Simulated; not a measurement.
Species: P4+. Configuration: [Ne] 3s1 (the NIST ground configuration). All-electron calculation, non-relativistic Kohn-Sham, exchange-only LDA, spin-polarised, spherical densities, point nucleus; open shells are filled with parallel spins first. Program: a radial shooting solver on a logarithmic mesh with Libxc functionals.

Normalised radial functions P(r) = r R(r), r in bohr:

r           2s up   2p up
0.003761   0.1084  0.0015
0.005348   0.1504  0.0029
0.007604   0.2066  0.0059
0.0109     0.2815  0.0117
0.0155     0.3725  0.0230
0.02204    0.4772  0.0442
0.03133    0.5824  0.0836
0.04491    0.6601  0.1557
0.06386    0.6553  0.2753
0.0908     0.5018  0.4621
0.1301     0.1297  0.7295
0.1851    -0.4326  1.0356
0.2631    -1.0394  1.2971
0.3741    -1.4134  1.3804
0.5363    -1.3272  1.1858
0.7625    -0.8611  0.7793
1.084     -0.3595  0.3589
1.554     -0.0808  0.0979
2.21      -0.0083  0.0135
3.142     -0.0003  0.0007
4.468     0.0000  0.0000

2s up: eigenvalue -226.19 eV, 1 radial node at r = 0.143 bohr, <r> = 0.522 bohr, 90 % of the charge inside 0.820 bohr. 2p up: eigenvalue -178.69 eV, 0 radial nodes, <r> = 0.483 bohr, 90 % of the charge inside 0.808 bohr.

Timing: the run behind this took 0.09 s on one thread (processor not recorded).
